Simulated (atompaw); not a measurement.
**chromium PAW (atompaw): all-electron and pseudo phase curves**

```json
{
  "Element": "Cr",
  "Generator": "atompaw 4.2.0.5",
  "Type": "PAW",
  "Functional": "LDA (PW92)",
  "Relativity": "scalar-relativistic",
  "Frozen core": "[Ne]",
  "Valence charge": "14",
  "Reference configuration": "3s2 3p6 3d5 4s1 4p0",
  "Partial waves": "3s (bound): rc 1.30 bohr; 4s (bound): rc 1.85 bohr; 3p (bound): rc 1.50 bohr; 4p (bound, empty): rc 1.85 bohr; 3d (bound): rc 1.55 bohr; 3d channel at 0.4 Ry: rc 1.55 bohr",
  "Local potential": "troulliermartins scheme with l = 3 at 0 Ry, radius 1.80 bohr",
  "Core correction": "smooth core density matched at 1.85 bohr",
  "Augmentation charge": "besselshape compensation charge, radius 1.40 bohr; PAW radius 1.85 bohr; waves and projectors: custom polynom vanderbiltortho"
}
```

The phase is arctan(r·u′/u) with u = r·R(r), unwrapped; energies in Ry, scanned from -7 to 5 Ry. A pole is an energy at which the radial function vanishes at the test radius. The pseudo phase is shifted by a multiple of π to meet the all-electron one at the reference energy, and phase errors are pseudo minus all-electron; the curves can meet again beyond the range given. Levels narrower than the energy grid can be missing from the lists of poles.

Problem. For each channel, where are the poles, and over which energies does the pseudopotential scatter like the atom?

Solution.

```tsv
channel	radius (bohr)	reference energy (Ry)	poles, all-electron	poles, pseudo	unbroken range about the reference energy with phases within 0.05 rad	phase error 1 Ry above the reference energy (rad)
s	1.86	-0.31	-5.17	-5.17	the whole range	-0.001
p	1.86	-0.08	-2.96	-2.96	below 2.5	+0.001
d	1.86	-0.23	0.58	0.58	below 3.7	+0.000
```

Phases in the s channel:

| E (Ry) | all-electron | pseudo |
| --- | --- | --- |
| -7.00 | 1.294 | 1.294 |
| -6.76 | 1.275 | 1.275 |
| -6.52 | 1.248 | 1.248 |
| -6.28 | 1.206 | 1.206 |
| -6.04 | 1.122 | 1.122 |
| -5.80 | 0.874 | 0.874 |
| -5.56 | -0.587 | -0.587 |
| -5.32 | -1.451 | -1.451 |
| -5.08 | -1.615 | -1.615 |
| -4.84 | -1.681 | -1.682 |
| -4.60 | -1.720 | -1.720 |
| -4.36 | -1.747 | -1.747 |
| -4.12 | -1.767 | -1.767 |
| -3.88 | -1.785 | -1.785 |
| -3.64 | -1.801 | -1.801 |
| -3.40 | -1.816 | -1.816 |
| -3.16 | -1.831 | -1.831 |
| -2.92 | -1.846 | -1.846 |
| -2.68 | -1.862 | -1.862 |
| -2.44 | -1.878 | -1.878 |
| -2.20 | -1.896 | -1.896 |
| -1.96 | -1.915 | -1.916 |
| -1.72 | -1.937 | -1.937 |
| -1.48 | -1.961 | -1.962 |
| -1.24 | -1.989 | -1.989 |
| -1.00 | -2.021 | -2.021 |
| -0.76 | -2.058 | -2.059 |
| -0.52 | -2.103 | -2.103 |
| -0.28 | -2.157 | -2.157 |
| -0.04 | -2.224 | -2.224 |
| 0.20 | -2.307 | -2.307 |
| 0.44 | -2.413 | -2.413 |
| 0.68 | -2.550 | -2.550 |
| 0.92 | -2.724 | -2.726 |
| 1.16 | -2.941 | -2.944 |
| 1.40 | -3.191 | -3.195 |
| 1.64 | -3.448 | -3.453 |
| 1.88 | -3.681 | -3.687 |
| 2.12 | -3.873 | -3.880 |
| 2.36 | -4.025 | -4.032 |
| 2.60 | -4.143 | -4.150 |
| 2.84 | -4.235 | -4.242 |
| 3.08 | -4.308 | -4.315 |
| 3.32 | -4.367 | -4.374 |
| 3.56 | -4.415 | -4.422 |
| 3.80 | -4.455 | -4.462 |
| 4.04 | -4.489 | -4.496 |
| 4.28 | -4.518 | -4.525 |
| 4.52 | -4.543 | -4.551 |
| 4.76 | -4.566 | -4.573 |
| 5.00 | -4.585 | -4.593 |

Timing: the atompaw run behind this took 6.9 s on one thread (processor not recorded).
